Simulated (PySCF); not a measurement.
C4H12AlN2 (SMILES C[N](C)[Al+][N](C)C), charge +1, singlet, at a GFN2-xTB geometry (such geometries of metal compounds can be far from the true shape). Base run: PBE0/6-31G (PySCF).

Input for PySCF:
```python
from pyscf import gto, scf, dft

mol = gto.M(
    atom='''
Al   -0.060470   -0.007292   -0.020645
N    -0.427382    1.742130    0.023654
C     0.030031    2.637009   -1.053207
C    -0.557291    2.446910    1.310846
H    -0.687489    3.455610   -1.143596
H     1.015502    3.066812   -0.856785
H     0.060636    2.092120   -1.999904
H     0.388211    2.870128    1.658798
H    -1.270142    3.264358    1.181596
H    -0.942183    1.762306    2.070729
N     0.057432   -1.786742   -0.149958
C    -0.050456   -2.639472    1.046234
C     0.884961   -2.407397   -1.198976
H    -0.481666   -3.596596    0.744435
H     0.916790   -2.833800    1.516488
H    -0.714627   -2.170984    1.776625
H     1.911573   -2.592800   -0.873629
H     0.433632   -3.365232   -1.467189
H     0.902042   -1.767147   -2.084434
''',
    basis='6-31g',
    charge=1,
    spin=0,
    verbose=4,
)

mf = dft.RKS(mol)
mf.xc = 'pbe0'
mf.kernel()
```

Variants of this job, named by their change:

```csv
change,ΔE vs base (mEh),fitting functions
base,0.000,-
auxbasis = cc-pvtz-jkfit,-0.048,955
auxbasis = def2-universal-jkfit,-0.087,798
auxbasis = def2-tzvp-ri,(withheld),(withheld)
auxbasis = def2-universal-jfit,(withheld),(withheld)
auxbasis = even-tempered beta=3.0,-12.465,444
auxbasis = even-tempered beta=1.6,-7.430,986
auxbasis = cc-pvdz-jkfit,-0.100,808
auxbasis = default (with mf = mf.density_fit()),-0.100,808
auxbasis = cc-pvtz-ri,(withheld),(withheld)
```

Task: Complete the blanks.

Result: 
- auxbasis = def2-tzvp-ri, ΔE vs base (mEh): -3.652
- auxbasis = def2-tzvp-ri, fitting functions: 749
- auxbasis = def2-universal-jfit, ΔE vs base (mEh): 259.7
- auxbasis = def2-universal-jfit, fitting functions: 477
- auxbasis = cc-pvtz-ri, ΔE vs base (mEh): -3.405
- auxbasis = cc-pvtz-ri, fitting functions: 968

A fitting set is made for a task (jfit for Coulomb, jkfit for Coulomb and exchange, ri for correlation) and for a family of orbital bases.
